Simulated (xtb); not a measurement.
C2H2N (SMILES [CH2]C#N), doublet, at a GFN2-xTB geometry; GFN2-xTB with ALPB(water) in xtb.

Starting point, a job that works:

xtb was given this input:
```
$ xtb mol.xyz --gfn 2 --chrg 0 --uhf 1 --alpb water --json

# file mol.xyz
5

C      0.00333613    -0.16861170    -1.16204150
C     -0.00051194     0.02587429     0.17832093
N     -0.00381510     0.19281948     1.32887713
H      0.93232340    -0.24906440    -1.69689616
H     -0.92256280    -0.24424744    -1.70292033
```

It converges to -8.11224 Eh.

Edit:
```diff
-H     -0.92256280    -0.24424744    -1.70292033
+H    -0,92256280   -0.24424744   -1.70292033
```

Problem. Predict the outcome of the edited job.

Solution. A coordinate of atom 5 has a decimal comma. The run ends without an error, but with the wrong result: -7.29248 Eh against -8.11224 Eh for the correct input (514.4 kcal/mol). Signs: gap 4.97 eV in place of 4.48 eV; gradient norm 3.909 Eh/bohr in place of 0.010 Eh/bohr.

Edit:
```diff
-H     -0.92256280    -0.24424744    -1.70292033
+H    -0.92256280   -0.24424744
```

Problem. What happens when this is run?

Solution. The z coordinate of atom 5 was lost. The program stops before any SCF cycle: `-1- Error: Could not parse coordinates from xyz file`.

Edit:
```diff
 # file mol.xyz
-5
+4
-H     -0.92256280    -0.24424744    -1.70292033
```

Problem. Predict the outcome of the edited job.

Solution. The line of atom 5 (H) was lost. The run ends without an error, but with the wrong result: -7.51448 Eh against -8.11224 Eh for the correct input (375.1 kcal/mol). Signs: gap 0.19 eV in place of 4.48 eV; gradient norm 0.034 Eh/bohr in place of 0.010 Eh/bohr.

Edit:
```diff
-$ xtb mol.xyz --gfn 2 --chrg 0 --uhf 1 --alpb water --json
+$ xtb mol.xyz --gfn 2 --chrg 0 --uhf 1 --alpb water --optimise --json
```

Problem. What does the program do after this edit?

Solution. An option is misspelt. The program ignores the option; the run is otherwise unchanged.
